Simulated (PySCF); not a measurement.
C3H7ClSi, SMILES C[SiH2]/C=C/Cl. Heavy atoms are numbered as in [CH3:1][SiH2:2]/[CH:3]=[CH:4]/[Cl:5]. Hydrogens are named by the atom that carries them.

Coordinates come from a ωB97X-D3(BJ)/def2-SVP optimisation. The structure was generated by enumeration; whether it is a known compound was not checked. One conformer was computed; it need not be the lowest.

These are B3LYP/def2-TZVP (PySCF) values and carry that method's errors.

ESP charges are fitted to the potential on shells at 1.4 to 2.0 van der Waals radii. Atomic charges (e), one atom of each kind:

| atom | ESP fit | meta-Löwdin | IAO | Löwdin | Mulliken |
|---|---|---|---|---|---|
| C1 (CH3) | -0.58 | -0.58 | -0.72 | ? | -0.46 |
| Si2 (SiH2) | 0.59 | 0.68 | 0.84 | ? | 0.33 |
| C3 (CH) | -0.29 | -0.37 | -0.45 | -0.31 | -0.25 |
| C4 (CH) | -0.14 | -0.08 | -0.13 | -0.48 | -0.04 |
| Cl5 | -0.08 | -0.05 | -0.03 | 0.35 | -0.10 |
| H on C1 | 0.15 | 0.12 | 0.15 | 0.13 | 0.12 |
| H on Si2 | -0.14 | -0.12 | -0.15 | ? | -0.07 |
| H on C3 | 0.17 | 0.13 | 0.16 | 0.14 | 0.12 |
| H on C4 | 0.18 | 0.13 | 0.16 | ? | 0.14 |

Task: Some entries are withheld; supply them. (The exact figures need the calculation; the answer reports its results.)

Result: 
- C1 (CH3), Löwdin: -0.46
- Si2 (SiH2), Löwdin: 0.30
- H on Si2, Löwdin: -0.03
- H on C4, Löwdin: 0.13

Task: Give the Mayer and Wiberg (Löwdin basis) orders of the bonds. (The exact figures need the calculation; the answer reports its results.)

Result: 
| bond | Mayer | Wiberg |
|---|---|---|
| C1–Si2 | 0.98 | 1.23 |
| Si2–C3 | 0.94 | 1.10 |
| C3–C4 | 1.89 | 2.15 |
| C4–Cl5 | 1.09 | 1.73 |
